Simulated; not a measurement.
CH₅BClFGe at its PBE0-D4/def2-TZVP geometry, where that method's forces vanish. Total charge 0; spin multiplicity 1. The bonds changed during the relaxation, so this is another structure than the one it started from.

| atom | x (Å) | y (Å) | z (Å) |
| --- | --- | --- | --- |
| B1 | -1.127 | 1.584 | -0.308 |
| Ge2 | 0.344 | 0.326 | 0.288 |
| C3 | 0.538 | -1.587 | 0.495 |
| F4 | 1.986 | 0.898 | 0.304 |
| Cl5 | -0.415 | 0.669 | -1.953 |
| H6 | -2.238 | 1.204 | -0.104 |
| H7 | -0.829 | 2.736 | -0.339 |
| H8 | -0.407 | -2.083 | 0.275 |
| H9 | 0.834 | -1.804 | 1.523 |
| H10 | 1.316 | -1.942 | -0.181 |

Question: For each bond, give half the difference of the two atoms' forces along it (eV/Å; positive pushes the atoms apart) under PBE-D4, r2SCAN-D4, B3LYP-D4, ωB97M-V in def2-TZVPP. (Best estimate.)

Answer: Computed: 
```
   bond  length (Å)  PBE-D4  r2SCAN-D4  B3LYP-D4  ωB97M-V
 B1–Ge2       2.025   -0.12       0.03      0.15     0.08
 B1–Cl5       2.013    0.09       0.13      0.36     0.16
  B1–H6       1.192    0.06      -0.05     -0.17    -0.14
  B1–H7       1.190    0.05      -0.06     -0.18    -0.13
 Ge2–C3       1.934    0.06       0.03      0.13    -0.03
 Ge2–F4       1.738    0.60       0.05      0.27     0.08
Ge2–Cl5       2.391    0.14       0.06      0.29     0.06
  C3–H8       1.090    0.08      -0.02     -0.08    -0.04
  C3–H9       1.091    0.09      -0.01     -0.07    -0.04
 C3–H10       1.090    0.08      -0.03     -0.09    -0.05
```

B3LYP here is the variant with VWN-RPA as its local correlation; programs differ in this.

Wall-clock times of runs on this molecule (10 atoms): PBE-D4/def2-TZVPP single point, 2.4 s; PBE0-D4/def2-TZVPP single point, 3.2 s; B3LYP-D4/def2-TZVPP single point, 4.7 s; r2SCAN-D4/def2-TZVPP single point, 4.8 s; wB97M-V/def2-TZVPP single point, 12 s; PBE0-D4/def2-TZVP relaxation, 40 s. They ran on 4 threads of Arm Neoverse V2. The hosts were shared, and the program was a development build.
